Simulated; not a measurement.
A set of 12 reactions (substitution), with CCSD(T)/CBS values in kJ/mol:

```
                                                                              reaction     ΔE
                                 `CC(=O)C=O` + `C[SiH](O)O` → `CO[SiH](C)O` + `O=CC=O`   94.9
              `C[O][Ge]([CH3])([F])[SH]` + `NB(O)F` → `COB(N)F` + `C[O][GeH]([F])[SH]`  101.9
`O=[CH][Al]1[NH][CH]1[SiH3]` + `[SH][GaH2]` → `O=C[S][GaH2]` + `[SiH3][CH]1[NH][AlH]1`  -23.0
                                           `N=CC[SiH3]` + `C=N` → `C=NC=N` + `C[SiH3]`  -14.3
              `CN(C)C(=O)C(C)(C)C` + `[NH2][InH2]` → `CC(C)(C)[NH][InH2]` + `CN(C)C=O`    7.4
                                   `COC(=O)C(F)(F)F` + HCl → `O=C(Cl)C(F)(F)F` + CH₃OH   68.2
                `CCC(=O)CC(=O)CC` + `[OH][Mg][Cl]` → `C[O][Mg][Cl]` + `CCC(=O)CC(C)=O`   62.1
                                                           `N=CI` + HBr → `N=CBr` + HI    4.6
                                           `C=C=NC(=N)Cl` + NH₃ → `N=C(N)Cl` + `C=C=N`  -31.0
      `CC[O][Sn]([CH3])([Cl])[Cl]` + `C#CCO` → `C#CCOCC` + `[CH3][Sn]([OH])([Cl])[Cl]`  -12.9
      `C[SiH2][AsH2]` + `[OH][SnH]([Cl])[Cl]` → `C[O][SnH]([Cl])[Cl]` + `[SiH3][AsH2]`   97.1
                                 `CCC(=O)CC(=O)CC` + `CCO` → `CCOC(=O)CC` + `CCC(C)=O`  -55.9
```

Gas-phase electronic energies from the program, PBE0-D4/def2-TZVP geometries. CBS: MP2 limit from def2 TZ/QZ plus the TZ coupled-cluster correction, frozen cores. This one scheme is used for every species. DFT in def2-TZVPP. B3LYP here is the variant with VWN-RPA as its local correlation; programs differ in this. Elements past krypton have def2 core potentials. For As, Br, Ga, Ge, I, In, Mg, Sn outer-core shells are correlated without core-valence functions, which leaves a few kJ/mol of doubt a bond. Scalar relativity is left out up to krypton. Each species was taken in one conformer, which may not be the lowest.

Give the mean, mean absolute and largest difference (level minus CCSD(T)/CBS, kJ/mol) for: PBE-D4, B3LYP-D4, ωB97M-V, B2PLYP, PBE, r2SCAN, B3LYP, HF/def2-TZVPP, MP2/def2-TZVPP, SCS-MP2/def2-TZVPP, CCSD(T)/def2-TZVPP, HF/def2-QZVPP, SCS-MP2/def2-QZVPP, CCSD/CBS(def2). (Best estimate.)

The program gave:
```tsv
level	mean	mean absolute	largest
PBE-D4	-4.6	4.6	-9.1
B3LYP-D4	-4.9	5.0	-10.8
ωB97M-V	-1.9	3.3	-7.3
B2PLYP	-4.6	4.6	-8.2
PBE	-6.2	6.2	-10.0
r2SCAN	-4.7	5.3	-9.5
B3LYP	-7.3	7.4	-14.4
HF/def2-TZVPP	-7.3	11.8	-19.7
MP2/def2-TZVPP	0.8	2.6	5.2
SCS-MP2/def2-TZVPP	-1.8	2.3	-3.9
CCSD(T)/def2-TZVPP	-0.9	2.1	4.2
HF/def2-QZVPP	-7.5	11.8	-20.7
SCS-MP2/def2-QZVPP	-1.2	1.4	-3.0
CCSD/CBS(def2)	-0.2	1.4	3.7
```

The largest T1 diagnostic in the set is 0.016, for `O=C[S][GaH2]` (customary mark 0.02).

CCSD(T)/CBS is a level of theory with its own doubt, and the functionals carry their triple-zeta basis error, so these figures describe this set and don't rank the functionals.

Wall times of runs on species here (2 to 24 atoms): PBE-D4/def2-TZVPP single point (47 runs), 0.25 to 15 s each on 2 to 5 threads, plus one NVIDIA H100 GPU for 9 of the runs; B3LYP-D4/def2-TZVPP single point (47 runs), 0.25 to 14 s each on 2 to 5 threads, plus one NVIDIA H100 GPU for 9 of the runs; wB97M-V/def2-TZVPP single point (47 runs), 0.8 to 21 s each on 2 to 5 threads, plus one NVIDIA H100 GPU for 9 of the runs; MP2/def2-QZVPP single point (34 runs), 3.1 to 38 s each on 2 to 5 threads, plus one NVIDIA H100 GPU for 11 of the runs; PBE0-D4/def2-TZVP relaxation (47 runs), 0.65 s to 1.8 min each on 2 to 5 threads, plus one NVIDIA H100 GPU for 12 of the runs; PBE0-D4/def2-TZVP vibrational analysis (36 runs), 1.5 s to 3.2 min each on 2 to 4 threads, plus one NVIDIA H100 GPU for 3 of the runs. They ran on various AMD EPYC, Arm Neoverse and Intel Xeon processors (where recorded). Some hosts and some GPUs were shared, and the program was a development build.
